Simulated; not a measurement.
The numbers below are computed, except where a source is named.
Species: Lr II. Configuration: [Rn] 5f14 7s2 (the NIST ground configuration).

Code: a radial shooting solver on a logarithmic mesh with Libxc functionals. Model: non-relativistic Kohn-Sham, exchange-only PBE, spin-polarised, spherical densities, point nucleus; relativity is left out, which matters for an element this heavy.

Energy parts (hartree):
| part | energy |
|---|---|
| total | -33556.1104 |
| kinetic | 33556.1104 |
| electron-nucleus | -79624.3767 |
| Hartree | 13030.1709 |
| exchange | -518.0150 |

Orbitals (lengths in bohr, moments of r in powers of bohr):
orbital  occ.  eigenvalue (hartree)   <1/r>
1s          2             -4667.823   102.4
2s          2             -828.3138   24.41
2p          6             -804.4917   24.46
3s          2             -216.5129   9.710
3p          6             -204.5568   9.683
3d         10             -182.2113   9.648
4s          2             -57.83308   4.499
4p          6             -52.08801   4.430
4d         10             -41.31480   4.297
4f         14             -26.20550   4.099
5s          2             -12.88614   2.160
5p          6             -10.50069   2.072
5d         10              -6.23807   1.876
5f         14              -1.10914   1.426
6s          2              -1.91865  0.8940
6p          6              -1.26055  0.7897
7s          2              -0.32859  0.3241

The highest occupied level is 7s at -8.941 eV. Virial ratio -V/T = 2.00000. The electron density at the nucleus is 7.917e+05 e/bohr^3. The density falls to 0.001 e/bohr^3 at r = 5.02 bohr. Summed over all electrons, <r^2> = 82.41 bohr^2, which gives a Langevin (diamagnetic) susceptibility term of -65.3 x 10^-6 cm^3/mol.

The run behind this needed 0.25 s of wall time on one thread (processor not recorded).
